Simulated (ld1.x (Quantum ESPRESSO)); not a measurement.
# gadolinium (Gd): excitation energies, all-electron against RRKJ

Gd, norm-conserving RRKJ (Kleinman–Bylander form), made with ld1.x (Quantum ESPRESSO) 7.5 (PBE, fully relativistic). Core [Kr] 4d10, reference 4f7 5s2 5p6 5d1 6s2 6p0. Waves: 5p (bound): rc 1.95 bohr; 5d (bound): rc 2.00 bohr; 4f (bound): rc 1.35 bohr; 5s (bound): rc 2.35 bohr. Local part: the s channel. Core correction: Bessel-smoothed model core inside 1.00 bohr.

Open shells are filled in proportion to 2j + 1 (rel_dist='average').

Occupied shells without a wave of their own: 6s. They enter only through the test configuration that unscreens the potential, and ld1.x also counts them in the model core charge.

Energies are relative to the spin-unpolarised reference configuration 4f7 5s2 5p6 5d1 6s2 6p0; without spin polarisation the order of configurations can differ from experiment. The frozen-core shift is the all-electron ΔE with the core orbitals held at their reference shape minus the fully relaxed ΔE.

ld1.x takes every shell without a wave as core, so the model core holds the 6s electrons as well and exchange and correlation see them twice. This cancels in the reference configuration, but the file is broken for other ones, and its errors say nothing about a proper core correction.

```json
{"valence configuration": "4f7 5s2 5p6 5d1 6s1 6p0", "charge": "+1", "ΔE all-electron (eV)": "6.646", "error AE − PS (meV)": "-2237", "frozen-core shift (meV)": "+0.1"}
{"valence configuration": "4f7 5s2 5p6 5d1 6s0 6p0", "charge": "+2", "ΔE all-electron (eV)": "18.745", "error AE − PS (meV)": "-6042", "frozen-core shift (meV)": "+0.1"}
{"valence configuration": "4f7 5s2 5p6 5d0 6s0 6p0", "charge": "+3", "ΔE all-electron (eV)": "38.569", "error AE − PS (meV)": "-7879", "frozen-core shift (meV)": "+0.5"}
{"valence configuration": "4f7 5s2 5p6 5d1 6s1 6p1", "charge": "0", "ΔE all-electron (eV)": "2.856", "error AE − PS (meV)": "-1811", "frozen-core shift (meV)": "+0.1"}
{"valence configuration": "4f8 5s2 5p6 5d0 6s1 6p0", "charge": "+1", "ΔE all-electron (eV)": "2.376", "error AE − PS (meV)": "-1914", "frozen-core shift (meV)": "+98"}
{"valence configuration": "4f8 5s2 5p6 5d1 6s0 6p0", "charge": "+1", "ΔE all-electron (eV)": "4.142", "error AE − PS (meV)": "-3427", "frozen-core shift (meV)": "+83"}
{"valence configuration": "4f6 5s2 5p6 5d2 6s2 6p0", "charge": "0", "ΔE all-electron (eV)": "8.831", "error AE − PS (meV)": "+895", "frozen-core shift (meV)": "+184"}
```

Levels in the configuration 4f6 5s2 5p6 5d2 6s2 6p0:

| level | all-electron (eV) | pseudo (eV) |
| --- | --- | --- |
| 4f j=5/2 | -15.686 | -13.640 |
| 4f j=7/2 | -14.873 | -12.845 |
| 5s j=1/2 | -53.228 | -52.527 |
| 5p j=1/2 | -33.324 | -32.253 |
| 5p j=3/2 | -28.671 | -27.599 |
| 5d j=3/2 | -3.783 | -3.074 |
| 5d j=5/2 | -3.438 | -2.754 |
| 6s j=1/2 | -4.408 | -6.651 |

These tests converged, but a pseudo level misses the all-electron one widely, so the file describes the atom poorly there or has found another state: 4f7 5s2 5p6 5d1 6s1 6p0: 6s by 3.0 eV; 4f7 5s2 5p6 5d1 6s0 6p0: 4f by 2.7 eV; 4f7 5s2 5p6 5d0 6s0 6p0: 4f by 2.8 eV; 4f7 5s2 5p6 5d1 6s1 6p1: 6s by 2.2 eV; 4f8 5s2 5p6 5d0 6s1 6p0: 6s by 2.4 eV; 4f8 5s2 5p6 5d1 6s0 6p0: 4f by 2.4 eV; 4f6 5s2 5p6 5d2 6s2 6p0: 6s by 2.2 eV.

A Bessel basis up to 400 Ry misses an occupied level by 0.24 Ry, so cutoffs and ghosts were not judged. The potential misses its own reference levels by up to 1.6 eV, so it is not fit for use.

Timing: the run behind this needed 7 s (wall time) on one thread (processor not recorded).
